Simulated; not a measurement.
Basis sets compared for Fe(C5H4CH2OH)2 (C₁₂H₁₄FeO₂). Charge 0, multiplicity 1. Geometry PBE-D4/def2-SVP. The program on 2 threads of AMD EPYC 7R13 on a shared host and a share (18 GiB) of an NVIDIA H100 80GB HBM3; times are rough, and most runs start from earlier orbitals.

```
atom    x (Å)    y (Å)    z (Å)
  C1  -1.2422   0.9005   1.3099
  C2  -0.9197   1.6218   2.5864
  C3  -1.4796   1.5139   0.0241
  C4  -1.8387   0.4825  -0.9100
  C5  -1.8368  -0.7749  -0.2084
  C6  -1.4807  -0.5175   1.1607
  C7   1.2454  -0.9618  -1.2621
  C8   0.9397  -2.0345  -2.2669
  C9   1.3806   0.4488  -1.5408
 C10   1.7585   1.1161  -0.3254
 C11   1.8703   0.1237   0.7120
 C12   1.5656  -1.1572   0.1340
Fe13  -0.0056   0.1157  -0.0890
 O14  -2.0616   2.2447   3.1616
 O15   2.0631  -2.3549  -3.0782
 H16  -0.4226   0.9120   3.2937
 H17  -0.1943   2.4379   2.3893
 H18  -2.7486   1.5562   3.2358
 H19  -1.3793   2.5841  -0.1972
 H20  -2.0534   0.6244  -1.9768
 H21  -2.0522  -1.7577  -0.6469
 H22  -1.3685  -1.2709   1.9519
 H23   0.5313  -2.9299  -1.7354
 H24   0.1493  -1.6882  -2.9644
 H25   2.8002  -2.5527  -2.4705
 H26   1.2022   0.9239  -2.5139
 H27   1.9118   2.1958  -0.2029
 H28   2.1259   0.3153   1.7620
 H29   1.5401  -2.1172   0.6670
```

Single mean-field runs in def2-TZVP are fitted with def2-universal-jkfit. The restricted singlet is unstable towards broken spin symmetry in Hartree–Fock (as tested in another run); at PBE-D4/def2-SVP, PBE-D4/def2-TZVP, PBE0-D4/def2-SVP, PBE0-D4/def2-TZVP this wasn't settled. No other spin state of charge 0 was run.

Binding counts from free atoms (C triplet, Fe quintet, O triplet, H doublet) in the same basis, without a counterpoise term.

```
           level  functions  energy (Eh)  HOMO (eV)  LUMO (eV)  binding per atom (eV)  wall time
 PBE-D4/def2-SVP        297   -1878.3577      -4.47      -1.46                   4.98      2.2 s
PBE0-D4/def2-SVP        297   -1878.3712      -6.13      -0.03                   4.81      2.5 s
```

Task: Estimate the rows for PBE-D4/def2-TZVP (with forces), PBE0-D4/def2-TZVP.

Result: 
| level | functions | energy (Eh) | HOMO (eV) | LUMO (eV) | binding per atom (eV) | wall time |
| --- | --- | --- | --- | --- | --- | --- |
| PBE-D4/def2-TZVP (with forces) | 563 | -1879.2036 | -4.58 | -1.59 | 4.90 | 3.1 s |
| PBE0-D4/def2-TZVP | 563 | -1879.2046 | -6.17 | -0.12 | 4.74 | 2.4 s |
